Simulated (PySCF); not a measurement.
Bonds: Zr1-N2, Zr1-F12, Zr1-N13, Zr1-F23, Zr1-F24, Zr1-F25, N2-C3, N2-C4, N13-C14, N13-C15. N2 carries H5; C3 carries H6, H7, H8; C4 carries H9, H10, H11; N13 carries H16; C14 carries H17, H18, H19; C15 carries H20, H21, H22.

Geometry: PBE0-D3(BJ)/def2-SVP; GIAO shifts from PySCF 2.14.0 with density-fitted response routines, gas phase, scalar relativity only through the core potential, averaged over equivalent atoms.

At KT2/pcSseg-1 (def2-TZVP on Zr) (280 basis functions):
```tsv
atoms	δ (ppm)
N2/N13	62.4
C3/C4/C14/C15	40.9
H6/H7/H8/H9/H10/H11/H17/H18/H19/H20/H21/H22	2.67
H5/H16	0.55
F12/F23	126.0
F24/F25	123.7
```

Referencing at the same level of theory: 15N (σref 264.30) vs NH3; 13C (σref 183.22) and 1H (σref 31.18) against TMS; CFCl3 for 19F (σref 138.57).

What do these become at PBE0/pcSseg-1 (def2-TZVP on Zr)?

## Answers


```tsv
atoms	δ at PBE0/pcSseg-1 (def2-TZVP on Zr)	change
N2/N13	55.5	-6.9
C3/C4/C14/C15	39.4	-1.5
H6/H7/H8/H9/H10/H11/H17/H18/H19/H20/H21/H22	2.62	-0.05
H5/H16	0.45	-0.10
F12/F23	123.6	-2.4
F24/F25	118.2	-5.5
```

δ = σ(ref) − σ, references computed at the same level: 15N (σref 265.67) vs NH3; 13C (σref 184.41), 1H (σref 31.27) vs TMS; 19F (σref 177.25) against CFCl3.

The largest change is at N2/N13 (nitrogen bonded to 2 C, Zr, H). Cost: 280 basis functions.

Zr is described by an effective core potential, so it has no shielding of its own here; spin–orbit effects on the atoms bonded to it, which can be large, are absent, and the values of these neighbours are rough. Unscaled 19F shifts against computed CFCl3 carry errors that often reach 10 to 50 ppm. Experimental scales use liquid or dissolved standards, which lie at an offset from isolated NH3 (liquid NH3: subtract about 20 ppm).

Wall time of the runs with 25 atoms in the input: KT2/pcSseg-1 Zr:def2-TZVP NMR shielding, 2.5 min; PBE0/pcSseg-1 Zr:def2-TZVP NMR shielding, 3 min. They ran on 2 threads of AMD EPYC. Each time covers all that its run computed. The hosts were shared, so the times are rough.
